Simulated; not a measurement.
C₂H₁₆NiO₆S³⁺, that is [Ni(dmso-O)(H2O)5]2+ with one electron fewer. Charge 3, multiplicity 4. Geometry PBE-D4/def2-SVP, that of the charge +2 triplet; atoms count from 1.

```xyz
26

Ni   -0.004    1.172    0.412
O    -0.400   -0.467   -0.679
S     0.562   -1.734   -0.658
C     0.342   -2.451   -2.304
C    -0.302   -2.956    0.361
H     0.891   -3.413   -2.335
H    -0.739   -2.598   -2.497
H     0.786   -1.745   -3.031
H    -1.329   -3.104   -0.025
H    -0.306   -2.547    1.389
H     0.274   -3.903    0.337
O     0.207    3.034    1.338
H     1.126    3.316    1.524
H    -0.347    3.452    2.026
O     0.034    0.043    2.174
H    -0.884   -0.013    2.514
H     0.586    0.263    2.952
O     0.057    2.231   -1.372
H    -0.190    3.178   -1.403
H    -0.335    1.814   -2.166
O    -2.071    1.021    0.682
H    -2.311    0.285    0.077
H    -2.762    1.706    0.575
O     2.068    1.265    0.254
H     2.345    1.601   -0.624
H     2.699    0.552    0.480
```

**Question.** Estimate the Mulliken populations from the PBE0/def2-TZVP orbitals of the program.

**Answer.** 
```
atom  charge (e)  spin (α − β)  d electrons
 Ni1        0.74          1.82         8.34
  O2       -0.28          0.52            –
  S3        0.62          0.28            –
  C4       -0.36          0.02            –
  C5       -0.36          0.08            –
  H6        0.26          0.00            –
  H7        0.25          0.02            –
  H8        0.24          0.00            –
  H9        0.25          0.02            –
 H10        0.22          0.00            –
 H11        0.27          0.00            –
 O12       -0.61          0.04            –
 H13        0.41          0.00            –
 H14        0.41          0.00            –
 O15       -0.60          0.04            –
 H16        0.41          0.00            –
 H17        0.42          0.00            –
 O18       -0.59          0.05            –
 H19        0.43          0.00            –
 H20        0.40          0.00            –
 O21       -0.58          0.04            –
 H22        0.39          0.00            –
 H23        0.42          0.00            –
 O24       -0.58          0.04            –
 H25        0.41          0.00            –
 H26        0.40          0.00            –
```
Mulliken values depend strongly on the basis.

**Question.** Where does the spin sit?

**Answer.** Summed by element: Ni 1.82, O 0.74, S 0.28, C 0.11, H 0.05, of 3 unpaired in all. Largest on single atoms: Ni1 1.82, O2 0.52, S3 0.28.

**Question.** And the Mayer bond orders between heavy atoms (over 0.3)?

**Answer.** Ni1–O2 0.37 (2.01 Å); Ni1–O12 0.36 (2.09 Å); Ni1–O15 0.37 (2.09 Å); Ni1–O18 0.38 (2.08 Å); Ni1–O21 0.37 (2.09 Å); Ni1–O24 0.37 (2.08 Å); O2–S3 1.42 (1.59 Å); S3–C4 0.99 (1.81 Å); S3–C5 0.94 (1.81 Å).
